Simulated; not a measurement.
The mercury ion Hg+, 79 electrons, occupied as [Xe] 4f14 5d10 6s1. All-electron calculation, scalar-relativistic Kohn-Sham, LDA (Slater exchange, Perdew-Wang correlation), spin-polarised, spherical densities, finite nucleus; open shells are filled with parallel spins first (spin-orbit coupling, left out, can overturn this in heavy ions); Fermi nuclear charge, rms radius 5.4648 fm. Program: a radial shooting solver on a logarithmic mesh with Libxc functionals.

Unscreened Slater integrals over Kohn-Sham orbitals (hartree). They are taken over the spin-up orbitals.

\begin{tabular}{lr}
integral & value \\ \hline
F0(6s,6s) & 0.36203 \\
F0(6s,5d) & 0.42792 \\
G2(6s,5d) & 0.10247 \\
F0(6s,5p) & 0.45082 \\
G1(6s,5p) & 0.031897 \\
F0(6s,4f) & 0.47570 \\
G3(6s,4f) & 0.011955 \\
F0(5d,5d) & 0.61407 \\
F2(5d,5d) & 0.31414 \\
F4(5d,5d) & 0.20681 \\
F0(5d,5p) & 0.70789 \\
F2(5d,5p) & 0.34520 \\
G1(5d,5p) & 0.41361 \\
G3(5d,5p) & 0.25530 \\
F0(5d,4f) & 0.80428 \\
F2(5d,4f) & 0.18280 \\
F4(5d,4f) & 0.084225 \\
G1(5d,4f) & 0.056538 \\
G3(5d,4f) & 0.054379 \\
G5(5d,4f) & 0.043833 \\
F0(5p,5p) & 0.86569 \\
F2(5p,5p) & 0.46544 \\
F0(5p,4f) & 1.0697 \\
F2(5p,4f) & 0.33027 \\
G2(5p,4f) & 0.12141 \\
G4(5p,4f) & 0.10399 \\
F0(4f,4f) & 1.8935 \\
F2(4f,4f) & 0.94439 \\
F4(4f,4f) & 0.60225 \\
F6(4f,4f) & 0.43618 \\
\end{tabular}

Run time: the run behind this took 0.37 s (wall time) on one thread (processor not recorded).
